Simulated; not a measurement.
Stretching the Mg1–H2 bond in HIMg (SMILES [MgH][I]) (multiplicity 1 held, fragments rigid). Energies count from the point at 1.682 Å.
Geometry at that point (charge 0, multiplicity 1):
```
atom   x (Å)   y (Å)    z (Å)
----  ------  ------  -------
Mg    0.0000  0.0000  -2.0283
H     0.0000  0.0000  -3.7107
I     0.0000  0.0000   0.5292
```

Restricted levels (R-, RO-) in cc, def2 and unpolarised 6-31G sets keep to the state of the molecule at rest. Active spaces are followed from a long bond inwards. Levels need not reach the same state.

Cores are frozen in the correlated methods. Filled d and f shells under p-block atoms count as core.

The values were computed with an electronic-structure code (Gaussian basis) for Hartree–Fock, density functionals and correlated methods. Values without a source in brackets are computed. In def2 rows elements past Kr take small-core potentials, without spin–orbit coupling.

R-PBE/def2-TZVPPD gives 90.73 kcal/mol for the energy at R = 5.384 Å.

### Question
Where do these levels fall relative to PBE: R-r2SCAN/def2-TZVPPD, R-B3LYP/def2-TZVPPD, R-wB97X-V/def2-TZVPPD, R-MP2/def2-TZVPPD, R-CCSD(T)/def2-TZVPPD, SC-NEVPT2 on CASSCF(2,2)/def2-TZVPPD, FIC-MRCISD+Q on CASSCF(2,2)/def2-TZVPPD.

### Answer
R-r2SCAN/def2-TZVPPD 8.39; R-B3LYP/def2-TZVPPD 9.88; R-wB97X-V/def2-TZVPPD 35.71; R-MP2/def2-TZVPPD 8.54; R-CCSD(T)/def2-TZVPPD -26.96; SC-NEVPT2 on CASSCF(2,2)/def2-TZVPPD -24.91; FIC-MRCISD+Q on CASSCF(2,2)/def2-TZVPPD -20.69 kcal/mol. 4 of 7 lie above PBE; the widest gap is to R-wB97X-V/def2-TZVPPD. This far along a bond-breaking curve restricted coupled cluster ends too high or turns over, so the R-CCSD(T) value, here below both multireference levels, reflects a failure of the method and not the bond's true energy.

Doubts at one or more of the structures used: a restricted determinant that unrestricted orbitals would lower (R-PBE/def2-TZVPPD, R-r2SCAN/def2-TZVPPD, R-B3LYP/def2-TZVPPD, R-wB97X-V/def2-TZVPPD, R-MP2/def2-TZVPPD, R-CCSD(T)/def2-TZVPPD); other coupled-cluster roots lie near (R-CCSD(T)/def2-TZVPPD); T1 above 0.05 (R-CCSD(T)/def2-TZVPPD).

The program is a first-principles code.
